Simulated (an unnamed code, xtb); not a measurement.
One start relaxed at several levels (xtb for GFN2-xTB, else the unnamed code in def2-TZVP; the unnamed code runs restricted): C4H6Si (intended: SMILES C1=C[SiH2]C=C1), unrefined distance-geometry conformer 5.

```xyz
11

Si     0.0495     0.1719     1.3422
C      0.0040     1.3249    -0.1243
C     -0.1990     0.5440    -1.1602
C     -0.0766    -0.8450    -0.9788
C      0.2345    -1.2882     0.2180
H     -1.2085     0.1790     2.0597
H      1.2284     0.3842     2.1655
H      0.1227     2.3899    -0.0841
H     -0.4601     1.0104    -2.1427
H     -0.2313    -1.5845    -1.8029
H      0.5363    -2.2865     0.5078
```
Charge 0, spin multiplicity 1.

Bonds are judged by distance (1.2 times the sum of covalent radii, 1.32 for bridging hydrogen, 1.5 where pieces are held stiffly; atoms across a flat four-ring of two O, N, S or halogen bridges, and doubly bridged s-block atoms, are not joined).

```
level        first stationary point  lowering from it (kcal/mol)  final structure  point group   C–C bonds (Å)  C–Si bonds (Å)   C–H bonds (Å)  lowest mode (cm⁻¹)  rough cost (core-s, shared machine)
-----------  ----------------------  ---------------------------  ---------------  -----------  --------------  --------------  --------------  ------------------  -----------------------------------
GFN2-xTB                    minimum                          0.0       same bonds          C2v  1.338 to 1.457           1.887  1.077 to 1.082                 230                                    -
PBE0-D3(BJ)                 minimum                          0.0       same bonds          C2v  1.342 to 1.477           1.863  1.082 to 1.087                 242                                  700
```
